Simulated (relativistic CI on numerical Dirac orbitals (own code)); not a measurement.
## Line list: Forbidden lines, At XXI

These numbers are calculated, not measured: Dirac-Coulomb-Breit CI, separate exchange-only KLI orbitals for each configuration, QED by a radiative potential, unscaled Slater integrals (own radial code, finite nucleus).

CI space (outside the closed core [Kr] 4d10): 4f¹⁴5s²5p³, 4f¹⁴5s5p⁴, 4f¹⁴5s²5p²5d, 4f¹⁴5s5p³5d, 4f¹⁴5s²5p²5f, 4f¹³5s²5p⁴, 4f¹⁴5s5p³5f, 4f¹⁴5s²5p²5g, 4f¹⁴5s²5p²6s, 4f¹⁴5p⁴5d, 4f¹⁴5p⁵, 4f¹³5p⁶, 4f¹⁴5s²5p5d², 4f¹⁴5s²5d³, 4f¹⁴5s5p5d³, 4f¹⁴5s²5d²5f, 4f¹⁴5s5p5d²5f, 4f¹⁴5s²5p5f², 4f¹⁴5s²5d5f², 4f¹⁴5s5p5d5f², 4f¹⁴5s²5f³, 4f¹⁴5s5p5f³. Double excitations out of closed p, d and f shells are left out; levels of such configurations are missing from the list, as are those of other unlisted configurations, and high levels can miss mixing partners. These lack a partner that the ground configuration has and come out too high: 4f¹⁴5s²5p²5g, 4f¹⁴5s²5p²6s.

```tsv
λ vac (nm)	Lower	Upper	Type	A (s⁻¹)	gf	Branching (%)
8.4298	4f¹⁴5s²5p³ ²P°3/2 [1]	4f¹³5s²5p⁴ ²F°5/2 [41]	E2	2.02e+05	1.29e-06	7.2
8.5471	4f¹⁴5s²5p³ ²D°5/2 [3]	4f¹³5s²5p⁴ ²H°9/2 [80]	E2	2.29e+05	2.51e-06	11.2
8.7191	4f¹⁴5s²5p³ ²P°3/2 [1]	4f¹³5s²5p⁴ ²G°7/2 [40]	E2	5.09e+05	4.64e-06	16.6
8.9224	4f¹⁴5s²5p³ ⁴S°3/2 [2]	4f¹³5s²5p⁴ ²D°5/2 [59]	E2	8.54e+05	6.12e-06	3.2
9.0103	4f¹⁴5s²5p³ ⁴S°3/2 [2]	4f¹³5s²5p⁴ ⁴D°7/2 [56]	E2	1.34e+06	1.30e-05	11.9
9.0255	4f¹⁴5s²5p³ ²D°5/2 [3]	4f¹³5s²5p⁴ ²G°9/2 [61]	E2	9.75e+05	1.19e-05	10.2
9.0339	4f¹⁴5s²5p³ ²D°5/2 [3]	4f¹³5s²5p⁴ ²F°7/2 [60]	E2	9.59e+05	9.39e-06	6.1
9.1303	4f¹⁴5s²5p³ ²P°3/2 [1]	4f¹³5s²5p⁴ ²D°5/2 [31]	E2	1.83e+06	1.37e-05	11.3
9.1580	4f¹⁴5s²5p³ ²D°5/2 [3]	4f¹³5s²5p⁴ ⁴G°9/2 [58]	E2	3.57e+05	4.49e-06	8.1
9.1886	4f¹⁴5s²5p³ ²P°3/2 [1]	4f¹³5s²5p⁴ ²D°3/2 [29]	E2	1.06e+06	5.34e-06	6.7
9.1918	4f¹⁴5s²5p³ ²P°3/2 [1]	4f¹³5s²5p⁴ ²F°7/2 [28]	E2	1.45e+06	1.47e-05	68.4
11.509	4f¹⁴5s²5p³ ⁴S°3/2 [2]	4f¹³5s²5p⁴ ²G°7/2 [40]	E2	1.11e+05	1.76e-06	3.6
11.672	4f¹⁴5s²5p³ ⁴S°3/2 [2]	4f¹³5s²5p⁴ ²F°5/2 [35]	E2	1.88e+05	2.30e-06	2.9
11.703	4f¹⁴5s²5p³ ²P°1/2 [4]	4f¹³5s²5p⁴ ²F°5/2 [41]	E2	2.39e+05	2.95e-06	8.5
11.833	4f¹⁴5s²5p³ ²D°5/2 [3]	4f¹³5s²5p⁴ ²G°7/2 [40]	E2	1.45e+05	2.43e-06	4.7
11.880	4f¹⁴5s²5p³ ²D°5/2 [3]	4f¹³5s²5p⁴ ²G°9/2 [39]	E2	2.39e+05	5.06e-06	82.8
29.736	4f¹⁴5s²5p³ ⁴S°3/2 [2]	4f¹⁴5s²5p³ ²P°3/2 [5]	M1	5.83e+05	3.09e-05	63.8
29.811	4f¹³5s²5p⁴ ⁴G°11/2 [26]	4f¹³5s²5p⁴ ²H°11/2 [64]	M1	2.24e+05	3.59e-05	59.6
30.140	4f¹⁴5s²5p³ ²P°3/2 [1]	4f¹⁴5s²5p³ ²P°1/2 [4]	M1	2.88e+05	7.84e-06	89.2
30.464	4f¹³5s²5p⁴ ²G°9/2 [39]	4f¹³5s²5p⁴ ²H°9/2 [80]	M1	2.23e+05	3.11e-05	10.9
31.455	4f¹⁴5s²5p²5d ⁴D7/2 [16]	4f¹⁴5s²5p²5d ⁴F9/2 [47]	M1	1.60e+05	2.37e-05	27.6
32.000	4f¹⁴5s²5p³ ²D°5/2 [3]	4f¹⁴5s²5p³ ²P°3/2 [5]	M1	1.36e+05	8.32e-06	14.8
32.342	4f¹³5s²5p⁴ ⁴G°11/2 [26]	4f¹³5s²5p⁴ ⁴G°9/2 [58]	M1	3.38e+05	5.31e-05	7.7
33.134	4f¹⁴5s²5p³ ²P°3/2 [1]	4f¹⁴5s²5p³ ²D°5/2 [3]	M1	7.35e+04	7.26e-06	70.2
33.342	4f¹³5s²5p⁴ ²F°7/2 [28]	4f¹³5s²5p⁴ ⁴D°7/2 [56]	M1	2.81e+05	3.74e-05	2.5
34.011	4f¹⁴5s²5p²5d ²G9/2 [18]	4f¹⁴5s²5p²5d ⁴F9/2 [47]	M1	1.96e+05	3.40e-05	33.8
35.395	4f¹⁴5s²5p³ ²P°1/2 [4]	4f¹⁴5s²5p³ ²P°3/2 [5]	M1	1.04e+05	7.85e-06	11.4
35.969	4f¹⁴5s²5p³ ²P°3/2 [1]	4f¹⁴5s²5p³ ⁴S°3/2 [2]	M1	4.11e+05	3.19e-05	98.3
37.933	4f¹³5s²5p⁴ ²F°7/2 [34]	4f¹³5s²5p⁴ ⁴G°9/2 [58]	M1	1.23e+05	2.66e-05	2.8
42.984	4f¹⁴5s²5p²5d ²F7/2 [25]	4f¹⁴5s²5p²5d ⁴F9/2 [47]	M1	1.01e+05	2.80e-05	17.4
```

Terms are leading LS components. Brackets give the number of a level in order of energy, since labels repeat. The list gives strong lines, with weight on those to low levels, among the lowest 200 of 3526 levels, so that lines to higher ones, which can be the strongest, are missing. Levels whose partners in the same complex of configurations lie outside the list can be far off, and so can their lines. Rates are taken at the computed energies, electric ones in the length gauge.

At this charge energies of transitions that change n are usually good to better than 1 %, and those within a shell (Δn = 0) to a few per cent.

LS names give the leading component of a level, which can be under half, so a name can repeat, a term be missing and a line seem to break the LS rules.

The run behind this took 5.5 s (wall time) on one thread of Arm Neoverse N1. The host was shared with other jobs, which can slow a run.
